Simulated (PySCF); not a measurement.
PySCF input:

```python
from pyscf import gto, scf, dft

mol = gto.M(
    atom='''
    Al   -0.00000000   -0.00000000   -0.02370278
    O    -0.00000000   -0.00000000   -1.72887262
    F     0.00000000    0.00000000    1.57101302
    ''',
    basis='def2-tzvpd',
    charge=1,
    spin=1,
    symmetry='C2v',
    verbose=4,
)

mf = dft.UKS(mol, xc='bp86').density_fit(auxbasis='def2-universal-jkfit')
mf.grids.level = 3
mf.conv_tol = 1e-9
mf.max_cycle = 100
mf.max_memory = 1500
mf.kernel()
if not mf.converged:
    mf = mf.newton()
    mf.kernel(mf.make_rdm1())
mf.analyze()
```

Question: Predict the final energy.

Answer: -417.27121 Eh (BP86/def2-TZVPD).
